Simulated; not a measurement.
Input (RI-MP2/aug-cc-pVTZ):
A basis named .json is the Basis Set Exchange file of that set.

Input:
```yaml
crystal:
  periodic: [false, false, false]
  atoms:
    - {symbol: C, position_ang: [1.78840634, -0.24583356, -0.45933702]}
    - {symbol: C, position_ang: [0.68480763, -0.26612590, 0.29980471]}
    - {symbol: C, position_ang: [-0.53874616, 0.41479298, -0.22568568]}
    - {symbol: O, position_ang: [-1.71505381, -0.01282462, 0.51458474]}
    - {symbol: H, position_ang: [1.85992656, 0.23012145, -1.45842258]}
    - {symbol: H, position_ang: [2.72449023, -0.71108613, -0.13973437]}
    - {symbol: H, position_ang: [-0.74419510, 0.20963982, -1.29238547]}
    - {symbol: H, position_ang: [-0.44992986, 1.50808151, -0.11222288]}
    - {symbol: H, position_ang: [-1.27666818, -0.55116092, 1.19739522]}
basis:
  gaussian:
    orbitals: aug-cc-pVTZ
    fitting: {mean_field: def2-universal-jkfit, correlation: aug-cc-pVTZ-RIFIT.json}
total_charge: -1
magnetization: {spin_polarized: false}
correlation: {method: mp2, electrons: outside_noble_gas}
```

Output:

```
Functional definition: HF
integrals: 0.32 GiB planned
392 factors; integrals over basis functions are off by at most 9.6e-1 eV
mean field: 0.78 GiB planned
mean field evaluation 1: about -5204.2607 eV, gradient 2.8e1 eV
mean field evaluation 2: about -5206.3545 eV, gradient 1.1e1 eV
mean field evaluation 4: about -5206.7474 eV, gradient 4.8e-1 eV
mean field -5206.74947829 eV, -191.3445140655 hartree, gradient 1.2e-6 eV, S^2 0.000000; 0 other end points of the search recorded, 0 dependent functions left out
4 core orbitals not correlated
654 factors; their error is unknown
reference -5206.74947829 eV, -191.3445140655 hartree; 12, 12 occupied and 283, 283 virtual orbitals, 654 factors
second order -21.03971288 eV of doubles, -0.00000000 eV of singles
Total energy: -5227.78919117 eV, -192.1177092528 hartree
```

It need not be the lowest isomer of its formula. Whether it binds its extra electron was not tested at this geometry.
